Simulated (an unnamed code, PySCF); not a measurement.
System: InH (charge 0, triplet). 
Structure (B3LYP-D3(BJ)/def2-TZVP (unnamed code) minimum search):
SMILES: [InH]
```xyz
2

In     0.0000     0.0000    -0.0361
H      0.0000     0.0000     1.7665
```
Charge 0, spin multiplicity 3.

Quantity: vertical singlet-triplet gap (E(singlet) - E(triplet); the singlet is one closed-shell determinant, which may describe it poorly; each state is the SCF solution reached for its spin), in kcal/mol. Conventions: valence correlation only, UHF/UKS for unpaired electrons, spin-orbit terms neglected. Frozen are the shells of the preceding noble gas and the d and f shells that filled before the atom's block. Elements after Kr use the def2 effective core potentials (scalar-relativistic). CBS(X,Y): correlation extrapolated as X^-3; Hartree-Fock from the larger set. [CCSD(T)-MP2]/basis is that difference in the basis named.

```json
[
 {"level": "HF/def2-QZVPPD", "program": "unnamed code", "vertical singlet-triplet gap (kcal/mol)": "-31.9", "minus last row": "13.0"},
 {"level": "M06-2X/def2-TZVPD", "program": "PySCF", "vertical singlet-triplet gap (kcal/mol)": "-44.3", "minus last row": "0.6"},
 {"level": "wB97M-V/def2-TZVPD", "program": "unnamed code", "vertical singlet-triplet gap (kcal/mol)": "-49.1", "minus last row": "-4.2"},
 {"level": "B2PLYP/def2-TZVPD", "program": "unnamed code", "vertical singlet-triplet gap (kcal/mol)": "-47.6", "minus last row": "-2.7"},
 {"level": "MP2/def2-TZVPPD", "program": "unnamed code", "vertical singlet-triplet gap (kcal/mol)": "-42.5", "minus last row": "2.4"},
 {"level": "RI-MP2/CBS(def2-TZVPPD,def2-QZVPPD)", "program": "unnamed code", "vertical singlet-triplet gap (kcal/mol)": "-43.4", "minus last row": "1.5"},
 {"level": "SCS-MP2/def2-SVPD", "program": "unnamed code", "vertical singlet-triplet gap (kcal/mol)": "-44.1", "minus last row": "0.8"},
 {"level": "SCS-MP2/def2-QZVPPD", "program": "unnamed code", "vertical singlet-triplet gap (kcal/mol)": "-46.4", "minus last row": "-1.5"},
 {"level": "RI-MP2/CBS(def2-TZVPPD,def2-QZVPPD)+[CCSD(T)-MP2]/def2-QZVPPD", "program": "unnamed code", "vertical singlet-triplet gap (kcal/mol)": "-45.2", "minus last row": "-0.3"},
 {"level": "CCSD(T)/CBS(def2-TZVPPD,def2-QZVPPD)", "program": "unnamed code", "vertical singlet-triplet gap (kcal/mol)": "-44.9", "minus last row": "0.0"}
]
```
